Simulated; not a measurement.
## Nudged elastic band run: F3H4Si2

input.yaml

```yaml
crystal:
  periodic: [false, false, false]
  atoms:
    - { symbol: Si, position_ang: [-0.009148, -0.019075, -0.994471] }
    - { symbol: F, position_ang: [-0.003672, -0.020556, 0.588463] }
    - { symbol: F, position_ang: [1.494739, 0.031099, -1.485133] }
    - { symbol: F, position_ang: [-0.722182, 1.309247, -1.476233] }
    - { symbol: H, position_ang: [-0.6863, -1.189991, -1.512576] }
    - { symbol: Si, position_ang: [-0.004343, -0.002332, 5.045266] }
    - { symbol: H, position_ang: [-0.763764, -1.185555, 5.513373] }
    - { symbol: H, position_ang: [1.40522, -0.068384, 5.496391] }
    - { symbol: H, position_ang: [-0.647748, 1.251545, 5.501919] }
magnetization:
  spin_polarized: true
  initial_magnetization: 1
basis:
  gaussian: { orbitals: def2-SVP }
hamiltonian:
  xc: hf
neb:
  order_check: false
  images: 5
  f_tol: 0.05
  max_iterations: 60
  final_atoms:
    - { symbol: Si, position_ang: [0.39426163, -0.13606541, -0.28265049] }
    - { symbol: F, position_ang: [-0.17762953, -1.12265178, 2.3987902] }
    - { symbol: F, position_ang: [0.80002018, 0.54969001, -1.67740888] }
    - { symbol: F, position_ang: [0.53521553, 1.03621742, 0.81584603] }
    - { symbol: H, position_ang: [-1.02104402, -0.53481286, -0.36977322] }
    - { symbol: Si, position_ang: [-0.12456773, -0.11912078, 3.67602315] }
    - { symbol: H, position_ang: [-0.49719227, -0.9176014, 4.85732419] }
    - { symbol: H, position_ang: [1.2494613, 0.38838472, 3.80691047] }
    - { symbol: H, position_ang: [-1.0957231, 0.96195809, 3.45193755] }
  initial_path:
    images:
      - { positions_ang: [[-0.009148, -0.019075, -0.994471], [-0.003672, -0.020556, 0.588463], [1.494739, 0.031099, -1.485133], [-0.722182, 1.309247, -1.476233], [-0.6863, -1.189991, -1.512576], [-0.004343, -0.002332, 5.045266], [-0.763764, -1.185555, 5.513373], [1.40522, -0.068384, 5.496391], [-0.647748, 1.251545, 5.501919]] }
      - { positions_ang: [[-0.00584233, -0.01214759, -0.66298497], [-0.00244602, -0.01370014, 1.00563738], [1.49662216, 0.02147786, -1.16638559], [-0.73077025, 1.30602283, -1.16036454], [-0.68643225, -1.18974824, -1.17091594], [-0.00315463, -0.00213139, 4.60683906], [-0.75735878, -1.17713629, 5.08091843], [1.39472055, -0.06793677, 5.07022576], [-0.64253645, 1.24129772, 5.07402941]] }
      - { positions_ang: [[-0.00253666, -0.00522017, -0.33149894], [-0.00122004, -0.00684428, 1.42281177], [1.49850532, 0.01185671, -0.84763819], [-0.7393585, 1.30279866, -0.84449609], [-0.68656451, -1.18950547, -0.82925587], [-0.00196625, -0.00193078, 4.16841212], [-0.75095355, -1.16871757, 4.64846386], [1.38422109, -0.06748953, 4.64406051], [-0.6373249, 1.23105044, 4.64613983]] }
      - { positions_ang: [[0.00076901, 0.00170724, -1.291e-05], [5.94e-06, 1.158e-05, 1.83998615], [1.50038848, 0.00223557, -0.52889078], [-0.74794675, 1.29957449, -0.52862763], [-0.68669676, -1.18926271, -0.48759581], [-0.00077788, -0.00173017, 3.72998518], [-0.74454833, -1.16029886, 4.21600929], [1.37372164, -0.0670423, 4.21789527], [-0.63211335, 1.22080316, 4.21825024]] }
      - { positions_ang: [[0.13193322, -0.04421698, -0.09422544], [-0.05920589, -0.37420954, 2.02625416], [1.26693238, 0.18472038, -0.91173015], [-0.32022599, 1.2117888, -0.08046974], [-0.79814585, -0.97111276, -0.44832161], [-0.04204116, -0.04086037, 3.71199784], [-0.66209631, -1.0793997, 4.42978092], [1.33230153, 0.08476671, 4.08090034], [-0.78664993, 1.13452147, 3.96281268]] }
      - { positions_ang: [[0.26309743, -0.0901412, -0.18843796], [-0.11841771, -0.74843066, 2.21252218], [1.03347628, 0.36720519, -1.29456951], [0.10749477, 1.12400311, 0.36768814], [-0.90959493, -0.75296281, -0.40904742], [-0.08330444, -0.07999058, 3.69401049], [-0.57964429, -0.99850055, 4.64355256], [1.29088141, 0.23657572, 3.9439054], [-0.94118652, 1.04823978, 3.70737511]] }
      - { positions_ang: [[0.39426163, -0.13606541, -0.28265049], [-0.17762953, -1.12265178, 2.3987902], [0.80002018, 0.54969001, -1.67740888], [0.53521553, 1.03621742, 0.81584603], [-1.02104402, -0.53481286, -0.36977322], [-0.12456773, -0.11912078, 3.67602315], [-0.49719227, -0.9176014, 4.85732419], [1.2494613, 0.38838472, 3.80691047], [-1.0957231, 0.96195809, 3.45193755]] }
```

Command:

```bash
$ dft run input.yaml --threads 2 --pin off --max-ram 3072MiB --backend cpu --events-out ev --progress --plain --runs-dir out
```

Output, in part (warnings, iteration lines, the closing report on the highest movable image, with atoms numbered from 0):

```
NEB end point (image 0): max|allowed force component| = 3.700e-3 eV/Å (the criterion of neb.relax_end_points is 1.000e-2)
NEB end point (image 6): max|allowed force component| = 7.591e-3 eV/Å (the criterion of neb.relax_end_points is 1.000e-2)
WARN: NEB end point (image 0): the path dips 0.022088 eV below it before the top, so the barrier from the dip is that much higher. The path crosses a lower well, or the end point is a saddle point, which neb.relax_end_points tests for
NEB iter   1: max|band force component| = 2.060e1 eV/Å  barrier→ = 5.6988 eV  barrier← = 5.2918 eV  Δτ_max = 0.1971 Å  (276 SCF iters)
NEB iter   2: max|band force component| = 7.871e0 eV/Å  barrier→ = 2.3879 eV  barrier← = 1.9808 eV  Δτ_max = 0.2000 Å  (200 SCF iters)
NEB iter   3: max|band force component| = 3.029e0 eV/Å  barrier→ = 0.9960 eV  barrier← = 0.5889 eV  Δτ_max = 0.1962 Å  (190 SCF iters)
NEB iter   4: max|band force component| = 2.920e0 eV/Å  barrier→ = 1.0176 eV  barrier← = 0.6105 eV  Δτ_max = 0.2000 Å  (180 SCF iters)
NEB iter   5: max|band force component| = 1.307e0 eV/Å  barrier→ = 1.2565 eV  barrier← = 0.8494 eV  Δτ_max = 0.2000 Å  (174 SCF iters)
NEB iter   6: max|band force component| = 7.161e-1 eV/Å  barrier→ = 1.1963 eV  barrier← = 0.7892 eV  Δτ_max = 0.2000 Å  (183 SCF iters)
NEB iter   7: max|band force component| = 1.929e0 eV/Å  barrier→ = 0.8712 eV  barrier← = 0.4642 eV  CI = image 3  Δτ_max = 0.2000 Å  (181 SCF iters)
NEB iter   8: max|band force component| = 1.738e0 eV/Å  barrier→ = 1.1176 eV  barrier← = 0.7105 eV  CI = image 3  Δτ_max = 0.2000 Å  (180 SCF iters)
NEB iter   9: max|band force component| = 2.052e0 eV/Å  barrier→ = 1.2259 eV  barrier← = 0.8188 eV  CI = image 3  Δτ_max = 0.2000 Å  (182 SCF iters)
NEB iter  10: max|band force component| = 2.654e0 eV/Å  barrier→ = 1.2611 eV  barrier← = 0.8540 eV  CI = image 3  Δτ_max = 0.1989 Å  (181 SCF iters)
NEB iter  11: max|band force component| = 3.326e0 eV/Å  barrier→ = 1.6326 eV  barrier← = 1.2255 eV  CI = image 3  Δτ_max = 0.1997 Å  (181 SCF iters)
NEB iter  12: max|band force component| = 3.348e0 eV/Å  barrier→ = 2.0516 eV  barrier← = 1.6445 eV  CI = image 3  Δτ_max = 0.2000 Å  (180 SCF iters)
NEB iter  13: max|band force component| = 3.058e0 eV/Å  barrier→ = 2.4875 eV  barrier← = 2.0804 eV  CI = image 3  Δτ_max = 0.2000 Å  (170 SCF iters)
NEB iter  14: max|band force component| = 2.820e0 eV/Å  barrier→ = 2.6987 eV  barrier← = 2.2917 eV  CI = image 3  Δτ_max = 0.2000 Å  (162 SCF iters)
NEB iter  15: max|band force component| = 2.737e0 eV/Å  barrier→ = 2.8188 eV  barrier← = 2.4118 eV  CI = image 3  Δτ_max = 0.2000 Å  (164 SCF iters)
NEB iter  16: max|band force component| = 2.897e0 eV/Å  barrier→ = 2.9019 eV  barrier← = 2.4948 eV  CI = image 3  Δτ_max = 0.1988 Å  (175 SCF iters)
NEB iter  17: max|band force component| = 2.626e0 eV/Å  barrier→ = 3.0962 eV  barrier← = 2.6891 eV  CI = image 3  Δτ_max = 0.2000 Å  (193 SCF iters)
NEB iter  18: max|band force component| = 2.742e0 eV/Å  barrier→ = 2.8900 eV  barrier← = 2.4829 eV  CI = image 3  Δτ_max = 0.1010 Å  (188 SCF iters)
NEB iter  19: max|band force component| = 1.773e0 eV/Å  barrier→ = 2.9844 eV  barrier← = 2.5774 eV  CI = image 3  Δτ_max = 0.0988 Å  (197 SCF iters)
NEB iter  20: max|band force component| = 1.697e0 eV/Å  barrier→ = 2.9449 eV  barrier← = 2.5378 eV  CI = image 3  Δτ_max = 0.0499 Å  (204 SCF iters)
NEB iter  21: max|band force component| = 1.167e0 eV/Å  barrier→ = 2.9406 eV  barrier← = 2.5335 eV  CI = image 3  Δτ_max = 0.0989 Å  (188 SCF iters)
NEB iter  22: max|band force component| = 6.472e-1 eV/Å  barrier→ = 2.8711 eV  barrier← = 2.4641 eV  CI = image 3  Δτ_max = 0.0870 Å  (199 SCF iters)
NEB iter  23: max|band force component| = 5.303e-1 eV/Å  barrier→ = 2.8384 eV  barrier← = 2.4314 eV  CI = image 3  Δτ_max = 0.0996 Å  (193 SCF iters)
NEB iter  24: max|band force component| = 4.250e-1 eV/Å  barrier→ = 2.8103 eV  barrier← = 2.4033 eV  CI = image 3  Δτ_max = 0.1952 Å  (195 SCF iters)
NEB iter  25: max|band force component| = 3.250e-1 eV/Å  barrier→ = 2.7698 eV  barrier← = 2.3627 eV  CI = image 3  Δτ_max = 0.0858 Å  (197 SCF iters)
NEB iter  26: max|band force component| = 2.323e-1 eV/Å  barrier→ = 2.7574 eV  barrier← = 2.3503 eV  CI = image 3  Δτ_max = 0.0539 Å  (200 SCF iters)
NEB iter  27: max|band force component| = 1.687e-1 eV/Å  barrier→ = 2.7507 eV  barrier← = 2.3436 eV  CI = image 3  Δτ_max = 0.0486 Å  (197 SCF iters)
NEB iter  28: max|band force component| = 1.133e-1 eV/Å  barrier→ = 2.7423 eV  barrier← = 2.3353 eV  CI = image 3  Δτ_max = 0.1082 Å  (196 SCF iters)
NEB iter  29: max|band force component| = 1.993e-1 eV/Å  barrier→ = 2.7343 eV  barrier← = 2.3272 eV  CI = image 3  Δτ_max = 0.0541 Å  (193 SCF iters)
NEB iter  30: max|band force component| = 1.007e-1 eV/Å  barrier→ = 2.7310 eV  barrier← = 2.3239 eV  CI = image 3  Δτ_max = 0.0562 Å  (193 SCF iters)
NEB iter  31: max|band force component| = 6.449e-2 eV/Å  barrier→ = 2.7286 eV  barrier← = 2.3216 eV  CI = image 3  Δτ_max = 0.0386 Å  (187 SCF iters)
NEB iter  32: max|band force component| = 4.666e-2 eV/Å  barrier→ = 2.7274 eV  barrier← = 2.3203 eV  CI = image 3  Δτ_max = 0.0000 Å  (449 SCF iters)
Total energy: -23894.86614675 eV, -878.1201343710 hartree
Atom 0 at     0.234821    -0.215029     0.069387 Å, force     0.019550     0.026078    -0.045939 eV/Å
Atom 1 at     0.090193    -0.539879     1.850811 Å, force    -0.004844     0.017252     0.038581 eV/Å
Atom 2 at     1.455586    -0.525061    -0.927961 Å, force    -0.001458    -0.021321     0.002984 eV/Å
Atom 3 at     0.339295     1.372795     0.282784 Å, force    -0.019249    -0.008946     0.010449 eV/Å
Atom 4 at    -1.042821    -0.473582    -0.607046 Å, force     0.000352    -0.002205    -0.004032 eV/Å
Atom 5 at    -0.208101     0.019661     3.730249 Å, force     0.000828    -0.004542    -0.004903 eV/Å
Atom 6 at    -0.179403    -1.164113     4.603624 Å, force     0.000940    -0.004304    -0.000409 eV/Å
Atom 7 at     0.896089     0.954540     3.983133 Å, force     0.002280    -0.002450     0.003967 eV/Å
Atom 8 at    -1.522857     0.676665     3.692018 Å, force     0.001599     0.000437    -0.000698 eV/Å
Dipole moment:    -0.303877    -0.191300     0.482178 e Å
```

It converged. A structure lower than the first end lies on the path between it and the top, so the climb from that side starts below the end, which may itself be a saddle point or a shallow side well. Neighbouring images differ by up to 2.7 eV, so the band resolves the path poorly. A vibrational analysis at the climbing image gives one clearly imaginary mode, 1767i cm⁻¹: a first-order saddle point.

Final band (atoms are numbered from 1 in the order of the input):

```json
{"image": "0", "path coordinate (Å)": "0.00", "energy (kcal/mol)": "0.0", "Si1–F2 (Å)": "1.58", "F2–Si6 (Å)": "4.46"}
{"image": "1", "path coordinate (Å)": "2.50", "energy (kcal/mol)": "-0.1", "Si1–F2 (Å)": "1.58", "F2–Si6 (Å)": "4.06"}
{"image": "2", "path coordinate (Å)": "4.99", "energy (kcal/mol)": "-0.5", "Si1–F2 (Å)": "1.59", "F2–Si6 (Å)": "3.48"}
{"image": "3", "path coordinate (Å)": "7.49", "energy (kcal/mol)": "62.9", "Si1–F2 (Å)": "1.82", "F2–Si6 (Å)": "1.98"}
{"image": "4", "path coordinate (Å)": "8.31", "energy (kcal/mol)": "14.0", "Si1–F2 (Å)": "2.50", "F2–Si6 (Å)": "1.63"}
{"image": "5", "path coordinate (Å)": "9.13", "energy (kcal/mol)": "9.9", "Si1–F2 (Å)": "2.85", "F2–Si6 (Å)": "1.62"}
{"image": "6", "path coordinate (Å)": "9.96", "energy (kcal/mol)": "9.4", "Si1–F2 (Å)": "2.91", "F2–Si6 (Å)": "1.63"}
```

Time of the run: 6.1 min on 2 threads of Intel(R) Xeon(R) Platinum 8259CL CPU @ 2.50GHz (Skylake/Cascade Lake), with other jobs on the host, peak memory 0.28 GiB.
